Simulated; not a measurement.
`C[CH](C)[InH][CH](C)C` + H₂ → `C[CH](C)[InH2]` + `CCC`  (hydrogenolysis of the In–C bond)

Gas-phase electronic energies from the program, PBE0-D4/def2-TZVP geometries. CCSD(T)/CBS adds triple-zeta CCSD(T) − MP2 to the extrapolated MP2 energy (def2 sets, frozen cores). This one scheme is used for every species. Functionals use def2-TZVPP. HSE06 is defined as in plane-wave codes. Elements past krypton have def2 core potentials. For In outer-core shells are correlated without core-valence functions, which leaves a few kJ/mol of doubt a bond. Each species was taken in one conformer, which may not be the lowest.

```
             level  ΔE (kJ/mol)
       LDA (SPW92)        -60.8
           BLYP-D4        -53.8
          HSE06-D4        -62.5
           r2SCAN0        -69.8
             HSE06        -71.3
    MP2/def2-TZVPP        -43.7
   CCSD/def2-TZVPP        -63.1
SCS-MP2/def2-QZVPP        -51.1
```

(1) What does CCSD(T)/CBS give? (Estimate.)

Largest T1 diagnostic among the species: 0.012.

## Answers

(1) The program gave: -49.6 kJ/mol. The listed levels differ from it by -11.2, -4.2, -12.9, -20.2, -21.7, 5.9, -13.5, -1.5 kJ/mol.

From PBE to PBE0 (25 % exact exchange), in def2-TZVPP and without D4, ΔE moves by −7.1 kJ/mol. At CCSD(T), def2-SVP lies −17.4 kJ/mol from the extrapolated value and def2-TZVPP −5.3 kJ/mol. The D4 term adds +15.3 kJ/mol with B3LYP and +9.1 kJ/mol with PBE0; it sums over pairs of atoms, weighted by their polarisabilities, and B3LYP, whose exchange is more repulsive, gets the larger term.

B3LYP here is the variant with VWN-RPA as its local correlation; programs differ in this.

CCSD(T)/CBS has its own doubt, a few kJ/mol and more with outer-core shells, so smaller differences from it don't rank the levels.

Wall-clock times of runs on species here (2 to 22 atoms): CCSD(T)/def2-QZVPP single point, 0.15 s on 2 threads; PBE0-D4/def2-TZVPP single point (4 runs), 0.05 to 7.5 s each on 2 to 4 threads, plus one NVIDIA H100 GPU for one of the runs; PBE0-D4/def2-TZVP relaxation (4 runs), 0.15 to 79 s each on 2 to 4 threads, plus one NVIDIA H100 GPU for one of the runs; PBE0-D4/def2-TZVP vibrational analysis (3 runs), 0.15 s to 10 min each on 2 threads. The processor wasn't recorded. Some GPUs were shared with other jobs. The program was a development build.
